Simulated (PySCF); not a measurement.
**Two probes of the same atoms: core binding energy and nuclear shielding**

1-chloro-3-ethylbenzene, C₈H₉Cl.
Cartesian coordinates in Å at the PBE0-D3(BJ)/def2-SVP level; atoms count from 1:
```
atom  x, y, z in Å
C1    -2.2151    0.4427   -0.6121
C2    -1.2593    0.6647    0.5574
C3     0.1790    0.4305    0.1788
C4     0.7557   -0.8401    0.2871
C5     2.0714   -1.0627   -0.1128
C6     2.8399   -0.0228   -0.6308
C7     2.2660    1.2424   -0.7391
Cl8    3.2036    2.5554   -1.3768
C9     0.9513    1.4741   -0.3413
H10   -1.9828    1.1222   -1.4465
H11   -2.1383   -0.5866   -0.9950
H12   -3.2595    0.6173   -0.3115
H13   -1.3740    1.6922    0.9385
H14   -1.5293   -0.0070    1.3882
H15    0.1646   -1.6645    0.6948
H16    2.5099   -2.0590   -0.0184
H17    3.8723   -0.1807   -0.9456
H18    0.5325    2.4784   -0.4364
```

Binding energies: delta-SCF UKS SCAN, pcX-2 on the ionised atom, pcseg-1 elsewhere, spin-free X2C in PySCF 2.14.0. Shieldings: GIAO B3LYP/pcSseg-1, non-relativistic, same geometry.

| atom | isotropic shielding (ppm) |
| --- | --- |
| C2 | 144.7 |
| C3 | 25.3 |
| C4 | 47.4 |
| C5 | 43.9 |
| C6 | 46.8 |
| C7 | 31.3 |
| C9 | 44.0 |

Task: What are the C 1s binding energies of these atoms?

Result: 
```csv
atom,environment,C 1s (eV),isotropic shielding (ppm)
C4,aromatic CH carbon,290.14,47.4
C9,aromatic CH carbon,290.26,44.0
C6,aromatic CH carbon,290.29,46.8
C5,aromatic CH carbon,290.41,43.9
C3,substituted aromatic carbon,290.46,25.3
C2,benzylic-type carbon,290.81,144.7
C7,aromatic C–Cl carbon,291.66,31.3
```

Task: Among the listed atoms, is the one with the highest binding energy also the least shielded?

Result: No. The highest binding energy is at C7 (291.66 eV, shielding 31.3 ppm), the lowest shielding at C3 (25.3 ppm, 290.46 eV).

Over these 7 sites the two quantities correlate at r = 0.08. By binding energy: C4 < C9 ≈ C6 < C5 < C3 < C2 < C7. By shielding: C3 < C7 < C5 ≈ C9 < C6 < C4 < C2.

Spin contamination (⟨S²⟩ against 0.75 for a pure doublet) is marked for C 1s of C3 (0.85), which makes this value less certain. Geometry: PBE0-D3(BJ)/def2-SVP, one conformer, isolated molecule.

Of two timed runs behind this (inputs of 18 atoms), the shorter took 30 s of wall time and the longer 6.2 min, on one thread (processor not recorded). Of these: B3LYP/pcSseg-1 NMR shielding, 30 s.
